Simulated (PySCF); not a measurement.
C2H5NOSi.
Bonds: N1–C2 (triple), C2–C3, C3–O4, O4–Si5. Hydrogens: H6, H7 on C3; H8, H9, H10 on Si5.

Computed with PBE0-D3(BJ)/def2-SVP geometry optimisation, gas phase (PySCF 2.14.0).

Problem. Give the optimised bond lengths and angles.

Solution. 
```json
{"bond": "N1≡C2", "length (Å)": "1.156"}
{"bond": "C2–C3", "length (Å)": "1.467"}
{"bond": "C3–O4", "length (Å)": "1.390"}
{"bond": "O4–Si5", "length (Å)": "1.675"}
{"bond": "C3–H6, C3–H7", "length (Å)": "1.108"}
{"bond": "Si5–H8, Si5–H10", "length (Å)": "1.495"}
{"bond": "Si5–H9", "length (Å)": "1.484"}
```

Bonds in one row agree within 0.01 Å and their mean is given. A selection of angles:
```json
{"angle": "N1–C2–C3", "degrees": "179.3"}
{"angle": "C2–C3–O4", "degrees": "110.4"}
{"angle": "C2–C3–H6", "degrees": "107.4"}
{"angle": "O4–C3–H6", "degrees": "112.3"}
{"angle": "H6–C3–H7", "degrees": "106.8"}
{"angle": "C3–O4–Si5", "degrees": "124.4"}
{"angle": "O4–Si5–H8", "degrees": "110.0"}
{"angle": "O4–Si5–H9", "degrees": "105.8"}
{"angle": "H8–Si5–H9", "degrees": "111.2"}
{"angle": "H8–Si5–H10", "degrees": "108.7"}
```

Torsions: C2–C3–O4–Si5 179° (antiperiplanar).

The 5 heavy atoms lie in one plane (0.009 Å rms). Si5 (oxygen-bound silicon) is distorted tetrahedral (angles from 105.8° to 111.2°).

Point group: Cs (every atom within 0.08 Å of its image). No frequency check. One conformer, not necessarily the lowest.

Time: 17 s wall; peak memory 0.40 GiB. Hardware: one thread, Arm Neoverse V1 (aarch64), shared host with 32 logical CPUs at a one-minute load of 8.6. This is the geometry optimisation.
